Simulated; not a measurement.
Reactions of CH$_{7}$BSSi (`B[SiH](C)S`).

Calculated with an electronic-structure code (gas phase, PBE0-D4/def2-TZVP geometries, no zero-point term in ΔE). CBS: MP2 limit from def2 TZ/QZ plus the TZ coupled-cluster correction, frozen cores. This one scheme is used for every species. One conformer a species, not always the lowest.

Order these by ΔE at CCSD(T)/CBS, lowest first. (An estimate is asked.)
A. `B[SiH](C)S` + `BF` → `B[SiH](C)BF` + H₂S
B. `B[SiH](C)S` → `[SiH3]CBS`
C. `B[SiH](C)S` + `C#C` → `B[SiH](C)C#C` + H₂S
D. `B[SiH](C)S` + H–F → `C[SiH](F)S` + BH₃
E. `B[SiH](C)S` + H₂ → `B[SiH2]C` + H₂S
F. `B[SiH](C)S` + `O[SiH3]` → `C[SiH](S)O[SiH3]` + BH₃
G. `B[SiH](C)S` → `BS[SiH2]C`
H. `B[SiH](C)S` → `BC[SiH2]S`

D (-38.6 kcal/mol), F (-34.4 kcal/mol), G (-28.1 kcal/mol), B (-18.7 kcal/mol), H (-9.9 kcal/mol), C (+5.2 kcal/mol), E (+10.4 kcal/mol), A (+20.1 kcal/mol).

Largest T1 diagnostic: 0.014, for `B[SiH](C)BF`.

Wall-clock times of runs on species here: PBE0-D4/def2-TZVP vibrational analysis (13 runs), 0.15 s to 5.8 min each. They ran on 2 threads of various Arm Neoverse and Intel Xeon processors (where recorded). Some shared hosts; development build.
